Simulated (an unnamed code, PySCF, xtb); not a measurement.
Gas-phase reaction R1 → P1, each structure at its B3LYP-D3(BJ)/def2-TZVP stationary point, reached from a drawn start; harmonic modes at that level show minima.
R1, BClH6OSi (SMILES BO.[SiH3]Cl) (charge 0, multiplicity 1):
```csv
atom,x (Å),y (Å),z (Å)
Si,-0.6141,0.2885,1.8066
Cl,1.3655,-0.3245,1.6017
H,-1.4445,-0.5691,0.9432
H,-0.6991,1.7025,1.4034
H,-0.9752,0.1181,3.2263
O,1.0520,-1.0185,-1.6564
B,0.2390,-0.0296,-2.0728
H,1.3031,-0.9490,-0.7243
H,-0.1151,0.8306,-1.3152
H,-0.1116,-0.0489,-3.2125
```
P1, BClH6OSi (SMILES BCl.O[SiH3]) (charge 0, multiplicity 1, Z-matrix in Å and degrees):
```
Si
O 1 1.6267
H 2 0.9659 1 116.08
H 1 1.4720 2 107.67 3 170.74
H 1 1.4724 4 113.95 2 -129.96
H 1 1.5385 4 103.64 5 -111.42
B 6 1.4855 1 131.73 4 -156.55
H 7 1.1878 6 96.82 1 96.92
H 7 1.1880 8 122.03 6 -97.87
Cl 7 1.8254 8 115.15 6 114.37
```

```tsv
level	reaction energy (kJ/mol)	minus MP2/CBS(aug-cc-pV(T+d)Z, aug-cc-pV(Q+d)Z) + ΔCCSD(T)/aug-cc-pV(T+d)Z
GFN1-xTB	38.8	-10.9
HF/aug-cc-pV(D+d)Z	85.7	36.1
PBE/def2-TZVPPD	42.1	-7.6
BLYP/def2-TZVPPD	59.2	9.5
revPBE/def2-TZVPPD	51.4	1.7
revPBE-D3(BJ)/def2-TZVPPD	41.4	-8.3
r2SCAN-D3(BJ)/def2-TZVPPD	38.0	-11.6
B3LYP-D3(BJ)/def2-TZVPPD	51.6	2.0
B3LYP-D4/def2-TZVPPD	52.3	2.7
PBE0-D4/def2-TZVPPD	42.1	-7.6
MP2/aug-cc-pV(T+d)Z	44.8	-4.9
SCS-MP2/aug-cc-pV(T+d)Z	52.4	2.7
CCSD(T)/aug-cc-pV(D+d)Z	50.7	1.0
MP2/CBS(aug-cc-pV(T+d)Z, aug-cc-pV(Q+d)Z) + ΔCCSD(T)/aug-cc-pV(T+d)Z	49.7	0.0
```

 The comparison column counts from a level with limits of its own.

P less R. No zero-point or thermal terms. One arrangement of each flexible species, with no search for the lowest. No counterpoise correction.

Frozen-core correlation throughout. CBS(a, b) extrapolates the correlation energy as X⁻³ and adds the Hartree–Fock energy of set b.

Codes used: the unnamed code with Gaussian orbitals; PySCF for the D3/D4 terms; xtb for the GFN methods. All values are computed, each at the level named.
